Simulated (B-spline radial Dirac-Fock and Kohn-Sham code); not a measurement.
Th²⁺: non-radiative channels of the 4p1/2 vacancy

System: the Th²⁺ ion, configuration [Rn] 5f1 6d1.

Input of the calculation (task.json; shells as n, l, electrons):

```json
{"items": [{
  "Z": 90,
  "q": 2,
  "cfg": [[1, 0, 2], [2, 0, 2], [2, 1, 6], [3, 0, 2], [3, 1, 6], [3, 2, 10], [4, 0, 2], [4, 1, 6], [4, 2, 10], [4, 3, 14], [5, 0, 2], [5, 1, 6], [5, 2, 10], [5, 3, 1], [6, 0, 2], [6, 1, 6], [6, 2, 1]],
  "A": 232,
  "rrms": 5.7848,
  "do": ["binding", "quiet", "decay"],
  "holes": ["K", "L1", "L2", "L3", "M1", "M2", "M3", "M4", "M5", "N1", "N2", "N3", "N4", "N5", "N6", "N7"]
}]}
```

Run with: `python xray_run.py task.json out`

Calculated with a B-spline atomic structure program, using independent-particle radiative and Coulomb Auger rates from relativistic LDA hole-state orbitals, with Dirac-Fock energies. Kinetic energies are configuration averages from the vacuum level; the two-hole energies are estimated from single-hole states.

| transition | kinetic energy (eV) | width (meV) | share (%) |
| --- | --- | --- | --- |
| N2-N4N6 | 62.42 | 1410 | 10.6 |
| N2-N4N7 | 68.42 | 3320 | 25.0 |
| N2-N3O4 | 70.91 | 211 | 1.6 |
| N2-N3O5 | 78.28 | 337 | 2.5 |
| N2-N5N6 | 97.31 | 704 | 5.3 |
| N2-N5N7 | 109.0 | 192 | 1.4 |
| N2-N4O1 | 118.0 | 725 | 5.5 |
| N2-N5O1 | 155.8 | 114 | 0.9 |
| N2-N4O2 | 181.6 | 583 | 4.4 |
| N2-N5O2 | 218.9 | 479 | 3.6 |
| N2-N4O3 | 229.1 | 755 | 5.7 |
| N2-N5O3 | 267.0 | 103 | 0.8 |
| N2-N4O4 | 326.2 | 411 | 3.1 |
| N2-N4O5 | 332.9 | 619 | 4.7 |
| N2-N4P1 | 380.4 | 141 | 1.1 |
| N2-N4P2 | 401.2 | 93.7 | 0.7 |
| N2-N4P3 | 410.0 | 120 | 0.9 |
| N2-N6N7 | 442.0 | 227 | 1.7 |
| N2-N6O1 | 492.2 | 98.5 | 0.7 |
| N2-N6O2 | 555.6 | 390 | 2.9 |
| N2-N7O2 | 564.6 | 602 | 4.5 |
| N2-N6O4 | 700.0 | 113 | 0.9 |
| N2-N6O5 | 707.0 | 94.9 | 0.7 |
| N2-N7O4 | 709.0 | 244 | 1.8 |

Coster-Kronig rates are the weakest part of this model and often come out 1.5 to 2.5 times too large. Super-Coster-Kronig decay this fast strains the one-particle picture, and such widths tend to come out too large. The listed channels hold 91 % of the non-radiative rate. Summed by principal shells, of 13.3 eV in all: NNO 46.5 %, NNN 44.5 %, NNP 5.8 %, NOO 2.6 %, NOP 0.5 %.
